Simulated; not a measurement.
`C/C(O)=C(\C)Cl` + `OB(Cl)Cl` → `COB(Cl)Cl` + `C/C(O)=C/Cl`  (substitution at a C–C bond)

Isolated molecules relaxed with PBE0-D4/def2-TZVP; ΔE leaves out vibrations. CBS: MP2 limit from def2 TZ/QZ plus the TZ coupled-cluster correction, frozen cores. This one scheme is used for every species. Double bonds are as drawn, so ΔE can hold a change between cis and trans. Functionals use def2-TZVPP. B3LYP here is the variant with VWN-RPA as its local correlation; programs differ in this. One conformer a species, not always the lowest.

`C/C(O)=C(\C)Cl`:

Z-matrix (Å, degrees):
```
C
C 1 1.487
H 1 1.086 2 112.7
H 1 1.093 2 109.5 3 -121.3
H 1 1.093 2 109.5 3 121.3
O 2 1.351 1 111.2 3 180.0
C 2 1.338 1 125.6 3 -0.0
H 6 0.968 2 108.1 1 180.0
C 7 1.484 2 129.2 1 0.0
Cl 7 1.751 2 117.0 1 180.0
H 9 1.094 7 111.0 2 -120.3
H 9 1.089 7 111.2 2 0.1
H 9 1.094 7 111.0 2 120.4
```

`OB(Cl)Cl`:

```xyz
5

O     1.039   -0.254   -0.225
B    -0.156    0.230    0.142
Cl   -0.220    1.747    1.004
Cl   -1.647   -0.632   -0.226
H     0.984   -1.092   -0.694
```

`COB(Cl)Cl`:

Z-matrix (Å, degrees):
```
C
O 1 1.417
H 1 1.091 2 108.7
H 1 1.090 2 107.8 3 118.2
H 1 1.091 2 111.7 3 -121.0
B 2 1.331 1 126.0 3 108.4
Cl 6 1.763 2 123.2 1 0.6
Cl 6 1.752 2 118.1 1 -179.4
```

`C/C(O)=C/Cl`:

Z-matrix (Å, degrees):
```
C
C 1 1.484
H 1 1.089 2 111.1
H 1 1.093 2 110.0 3 -120.8
H 1 1.093 2 110.0 3 120.8
O 2 1.346 1 113.1 3 180.0
C 2 1.334 1 123.2 3 -0.0
H 6 0.968 2 108.2 1 180.0
Cl 7 1.729 2 120.7 1 -180.0
H 7 1.078 2 123.8 1 0.0
```

```json
{"level": "PBE-D4", "ΔE (kJ/mol)": "59.2", "difference from CCSD(T)/CBS": "-1.4"}
{"level": "PBE0-D4", "ΔE (kJ/mol)": "60.3", "difference from CCSD(T)/CBS": "-0.3"}
{"level": "ωB97M-V", "ΔE (kJ/mol)": "58.1", "difference from CCSD(T)/CBS": "-2.5"}
{"level": "B2PLYP", "ΔE (kJ/mol)": "54.7", "difference from CCSD(T)/CBS": "-5.9"}
{"level": "PBE", "ΔE (kJ/mol)": "57.1", "difference from CCSD(T)/CBS": "-3.5"}
{"level": "r2SCAN", "ΔE (kJ/mol)": "58.7", "difference from CCSD(T)/CBS": "-1.9"}
{"level": "PBE0", "ΔE (kJ/mol)": "58.6", "difference from CCSD(T)/CBS": "-2.0"}
{"level": "B3LYP", "ΔE (kJ/mol)": "49.9", "difference from CCSD(T)/CBS": "-10.7"}
{"level": "SCS-MP2/def2-TZVPP", "ΔE (kJ/mol)": "58.8", "difference from CCSD(T)/CBS": "-1.8"}
{"level": "CCSD/def2-TZVPP", "ΔE (kJ/mol)": "57.1", "difference from CCSD(T)/CBS": "-3.5"}
{"level": "CCSD(T)/def2-TZVPP", "ΔE (kJ/mol)": "58.9", "difference from CCSD(T)/CBS": "-1.7"}
{"level": "HF/def2-QZVPP", "ΔE (kJ/mol)": "42.8", "difference from CCSD(T)/CBS": "-17.8"}
{"level": "MP2/def2-QZVPP", "ΔE (kJ/mol)": "66.6", "difference from CCSD(T)/CBS": "6.0"}
{"level": "SCS-MP2/def2-QZVPP", "ΔE (kJ/mol)": "59.7", "difference from CCSD(T)/CBS": "-0.9"}
{"level": "HF/CBS(def2)", "ΔE (kJ/mol)": "42.7", "difference from CCSD(T)/CBS": "-17.9"}
{"level": "MP2/CBS(def2)", "ΔE (kJ/mol)": "67.5", "difference from CCSD(T)/CBS": "6.9"}
{"level": "CCSD(T)/CBS", "ΔE (kJ/mol)": "60.6", "difference from CCSD(T)/CBS": "0"}
```

Largest T1 diagnostic among the species: 0.012.

In def2-TZVPP, CCSD(T) changes the Hartree–Fock value by +15.6 kJ/mol (the triples alone add +1.8 kJ/mol) and MP2 changes it by +22.5 kJ/mol. The D4 term adds +3.2 kJ/mol with B3LYP and +1.8 kJ/mol with PBE0; it sums over pairs of atoms, weighted by their polarisabilities, and B3LYP, whose exchange is more repulsive, gets the larger term.

CCSD(T)/CBS has its own doubt, a few kJ/mol and more with outer-core shells, so smaller differences from it don't rank the levels.

Wall times of runs on species here (5 to 13 atoms): PBE-D4/def2-TZVPP single point (4 runs), 1.6 to 6.5 s each on 2 to 4 threads, plus one NVIDIA H100 GPU for one of the runs; B97M-V/def2-TZVPP single point (3 runs), 3.6 to 15 s each on 2 to 4 threads; CCSD(T)/def2-QZVPP single point, 6 s on one NVIDIA H100 GPU, with 2 threads; MP2/def2-QZVPP single point (3 runs), 9 to 24 s each on 2 to 4 threads, plus one NVIDIA H100 GPU for one of the runs; PBE0-D4/def2-TZVP relaxation (4 runs), 14 to 41 s each on 2 to 4 threads, plus one NVIDIA H100 GPU for one of the runs; PBE0-D4/def2-TZVP vibrational analysis (3 runs), 54 s to 2.5 min each on 2 to 4 threads. They ran on AMD EPYC 7R13 or Intel Xeon 6975P-C (where recorded). Some hosts and some GPUs were shared, and the program was a development build.
